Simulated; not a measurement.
Consider the hydrogenolysis of the Si–C bond: `C=C[SiH2]I` + H₂ → `[SiH3]I` + `C=C`.

Computed with an electronic-structure code on PBE0-D4/def2-TZVP structures; ΔE is electronic, products minus reactants. CCSD(T)/CBS adds triple-zeta CCSD(T) − MP2 to the extrapolated MP2 energy (def2 sets, frozen cores). This one scheme is used for every species. Functionals use def2-TZVPP. HSE06 is defined as in plane-wave codes. Elements past krypton have def2 core potentials. For I outer-core shells are correlated without core-valence functions, which leaves a few kJ/mol of doubt a bond. Each species was taken in one conformer, which may not be the lowest.

Task: Is it downhill or uphill in electronic energy at CCSD(T)/CBS, and by how much? (An estimate is asked.)

Result: Computed: Downhill: ΔE = -11.7 kJ/mol.

Task: What do these levels give: LDA (SPW92), PBE-QIDH, r2SCANh, HSE06, MP2/def2-TZVPP, HF/CBS(def2)? (Best estimate.)

Result: Computed: LDA (SPW92) -9.5, PBE-QIDH -14.2, r2SCANh -13.4, HSE06 -18.7, MP2/def2-TZVPP -5.9, HF/CBS(def2) -38.6 kJ/mol.

Largest T1 diagnostic among the species: 0.011.

From r2SCAN to r2SCAN0 (25 % exact exchange), in def2-TZVPP and without D4, ΔE moves by −3.7 kJ/mol. At CCSD(T), def2-SVP lies −13.8 kJ/mol from the extrapolated value and def2-TZVPP −2.9 kJ/mol. Leaving LDA and LC-ωPBE aside and taking each functional with its dispersion term where it has one, the values, not all of them listed here, spread over 14.9 kJ/mol, from B2PLYP to revPBE-D4. LDA lies +6.3 kJ/mol from PBE without D4.

Wall times of runs on species here (2 to 9 atoms): CCSD(T)/def2-SVP single point (4 runs), 0.1 to 4.4 s each; PBE-D4/def2-TZVPP single point (4 runs), 0.1 to 2.2 s each; PBE0-D4/def2-TZVP relaxation (4 runs), 0.15 to 30 s each; PBE0-D4/def2-TZVP vibrational analysis (4 runs), 0.15 s to 1.8 min each. They ran on 2 to 4 threads of AMD EPYC 7R13 or Arm Neoverse V1 (where recorded). Some hosts were shared with other jobs. The program was a development build.
